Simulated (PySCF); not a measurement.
Geometries of 3 isomers of C6H9Br, from PySCF 2.14.0, PBE0-D3(BJ)/def2-SVP geometry optimisation, gas phase. One conformer each, no zero-point energy, no frequencies.

Question: Which isomer lies lowest at this level?
A.
```xyz
16
angstrom
C     -1.089   -0.099    0.915
C     -0.133    0.111   -0.233
Br    -1.149   -0.019   -1.919
C      0.774    1.373   -0.254
C      1.995    0.471   -0.416
C      2.083   -0.454    0.751
C      1.112   -0.763   -0.350
H     -1.576   -1.082    0.847
H     -1.868    0.677    0.924
H     -0.541   -0.047    1.869
H      0.573    2.021   -1.115
H      0.747    1.981    0.666
H      2.840    0.666   -1.080
H      2.956   -1.112    0.776
H      1.739   -0.132    1.740
H      1.161   -1.689   -0.927
```
B.
```xyz
16
angstrom
Br     2.515    0.749   -0.141
C      0.741    0.108    0.065
C     -0.284    0.965    0.092
C     -1.699    0.511    0.300
C     -1.779   -0.921    0.817
C     -0.833   -1.829    0.042
C      0.617   -1.379    0.202
H     -0.096    2.035   -0.037
H     -2.204    1.202    0.996
H     -2.250    0.605   -0.655
H     -1.501   -0.937    1.886
H     -2.814   -1.291    0.756
H     -0.934   -2.876    0.369
H     -1.103   -1.805   -1.028
H      1.262   -1.868   -0.546
H      1.019   -1.681    1.186
```
C.
```xyz
16
angstrom
C      2.319    0.026   -0.636
C      1.022    0.135   -0.340
C     -0.145   -0.378   -1.161
C     -1.398   -0.035   -0.341
C     -0.880    0.078    1.092
C      0.482    0.732    0.929
Br     0.260    2.692    0.698
H      3.090    0.417    0.033
H      2.652   -0.445   -1.565
H     -0.162    0.064   -2.169
H     -0.046   -1.468   -1.296
H     -2.199   -0.780   -0.448
H     -1.806    0.938   -0.657
H     -0.712   -0.930    1.515
H     -1.547    0.621    1.777
H      1.152    0.644    1.792
```

Answer: B. That is `BrC1=CCCCC1` (1-bromo-1-cyclohexene), 5.9 kcal/mol below the next.

```json
{"SMILES": "BrC1=CCCCC1", "atoms numbered as above": "[Br:1][C:2]1=[CH:3][CH2:4][CH2:5][CH2:6][CH2:7]1", "E (Eh)": "-2807.16301", "relative (kcal/mol)": "0.0", "relative (kJ/mol)": "0.0", "dipole (D)": "2.07"}
{"SMILES": "C=C1CCC[C@@H]1Br", "atoms numbered as above": "[CH2:1]=[C:2]1[CH2:3][CH2:4][CH2:5][C@@H:6]1[Br:7]", "E (Eh)": "-2807.15362", "relative (kcal/mol)": "5.9", "relative (kJ/mol)": "24.6", "dipole (D)": "2.12"}
{"SMILES": "C[C@@]1(Br)C[C@H]2C[C@H]21", "atoms numbered as above": "[CH3:1][C@@:2]1([Br:3])[CH2:4][C@H:5]2[CH2:6][C@@H:7]12", "E (Eh)": "-2807.11805", "relative (kcal/mol)": "28.2", "relative (kJ/mol)": "118.1", "dipole (D)": "2.02"}
```

As drawn, the lowest has a C=C bond outside aromatic rings, which the highest lacks; the highest has a three-membered ring and a four-membered ring, which the lowest lacks.

Cost: 3 timed runs behind this (PBE0-D3(BJ)/def2-SVP geometry optimisation; inputs of 16 atoms) needed 93 s to 2.6 min of wall time each, on one thread of Arm Neoverse V2 (where recorded). Some hosts were shared with other jobs.
